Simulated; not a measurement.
`C[SiH2][Zn][NH2]` + `N[PH][AlH2]` → `C[SiH2]N[PH][AlH2]` + `[NH2][ZnH]`  (cleavage of the Si–Zn bond)

Gas-phase electronic energies from the program, PBE0-D4/def2-TZVP geometries. CCSD(T)/CBS adds triple-zeta CCSD(T) − MP2 to the extrapolated MP2 energy (def2 sets, frozen cores). DFT in def2-TZVPP. B3LYP here is the variant with VWN-RPA as its local correlation; programs differ in this. Scalar relativity is left out up to krypton. Each species was taken in one conformer, which may not be the lowest.

```json
{"level": "B3LYP-D4", "ΔE (kcal/mol)": "-9.2"}
{"level": "BLYP", "ΔE (kcal/mol)": "-5.5"}
{"level": "r2SCAN", "ΔE (kcal/mol)": "-7.7"}
{"level": "MP2/def2-SVP", "ΔE (kcal/mol)": "-9.3"}
```

What does CCSD(T)/CBS give? (Best estimate.)

The calculation gave: -8.7 kcal/mol. The listed levels differ from it by -0.5, 3.2, 1.0, -0.6 kcal/mol.

Largest T1 diagnostic among the species: 0.016.

From PBE to PBE0 (25 % exact exchange), in def2-TZVPP and without D4, ΔE moves by −1.4 kcal/mol. At CCSD(T), def2-SVP lies +0.9 kcal/mol from the extrapolated value and def2-TZVPP −1.1 kcal/mol. The D4 term adds −2.3 kcal/mol with B3LYP and −1.3 kcal/mol with PBE0; it sums over pairs of atoms, weighted by their polarisabilities, and B3LYP, whose exchange is more repulsive, gets the larger term.

CCSD(T)/CBS has its own doubt, a few kJ/mol, so smaller differences from it don't rank the levels.

Wall-clock times of runs on species here (5 to 14 atoms): PBE0-D4/def2-TZVPP single point (4 runs), 1.3 to 7.5 s each; CCSD(T)/def2-TZVPP single point (2 runs), 30 s to 17 min each. They ran on 2 to 4 threads of various Arm Neoverse and Intel Xeon processors (where recorded). Some hosts were shared, so the times are rough. The program was a development build.
